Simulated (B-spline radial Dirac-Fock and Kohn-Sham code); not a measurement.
Form factor and incoherent scattering function of U⁵⁹⁺

System: the U⁵⁹⁺ ion, [Ar] 3d10 4s2 4p3.

Input file task.json (cfg lists n, l and occupation; rrms is the nuclear radius in fm):

```json
{"items": [{
  "Z": 92,
  "q": 59,
  "cfg": [[1, 0, 2], [2, 0, 2], [2, 1, 6], [3, 0, 2], [3, 1, 6], [3, 2, 10], [4, 0, 2], [4, 1, 3]],
  "A": 238,
  "rrms": 5.8571,
  "do": ["scatter"],
  "s": [0.0, 0.05, 0.1, 0.15, 0.2, 0.25, 0.3, 0.35, 0.4, 0.45, 0.5, 0.6, 0.7, 0.8, 0.9, 1.0, 1.1, 1.2, 1.4, 1.6, 1.8, 2.0, 2.5, 3.0, 3.5, 4.0, 5.0, 6.0],
  "pz": [0, 0.1, 0.14, 0.21, 0.3, 0.43, 0.61, 0.88, 1.3, 1.8, 2.6, 3.8, 5.4, 7.8, 11.0, 16.0, 23.0, 33.0, 48.0, 69.0, 99.0],
  "hv_scatter": [2000, 5000, 17479.3, 30000, 100000, 200000, 500000, 1000000]
}]}
```

Run with: `python xray_run.py task.json out`

Level of theory: Dirac-Fock orbitals of the configuration average with a finite nucleus; an atomic code on a B-spline grid. f₀ is the Fourier transform of the spherical electron density, S the Waller-Hartree incoherent function, and s = sin θ/λ. The electron scattering factor follows from the Mott-Bethe formula f_e = 0.023934 Å⁻¹·(Z − f₀)/s².

```
s (Å⁻¹)      f₀       S  f_e (Å)
      0  33.000   0.000        –
   0.05  32.983   0.018  565.007
    0.1  32.931   0.072  141.375
   0.15  32.846   0.161   62.924
    0.2  32.728   0.284   35.466
   0.25  32.576   0.440   22.756
    0.3  32.393   0.627   15.851
   0.35  32.179   0.843   11.688
    0.4  31.936   1.087    8.985
   0.45  31.664   1.356    7.131
    0.5  31.366   1.647    5.805
    0.6  30.696   2.285    4.076
    0.7  29.939   2.983    3.031
    0.8  29.112   3.720    2.352
    0.9  28.229   4.478    1.884
      1  27.304   5.243    1.548
    1.1  26.354   6.004    1.298
    1.2  25.391   6.751    1.107
    1.4  23.472   8.186    0.837
    1.6  21.622   9.527    0.658
    1.8  19.890  10.774    0.533
      2  18.296  11.934    0.441
    2.5  14.915  14.507    0.295
      3  12.236  16.702    0.212
    3.5  10.089  18.616    0.160
      4   8.400  20.308    0.125
      5   6.231  23.119    0.082
      6   5.152  25.233    0.058
```

f₀ starts at the number of electrons, 33, and has fallen to half at s ≈ 2.27 Å⁻¹. The sum of ⟨r²⟩ over the electrons is 0.9313 bohr². For an ion f_e diverges as s goes to zero, because of the net charge.

Values without a named source are computed, but for edge energies of neutral atoms, which are taken from tables.
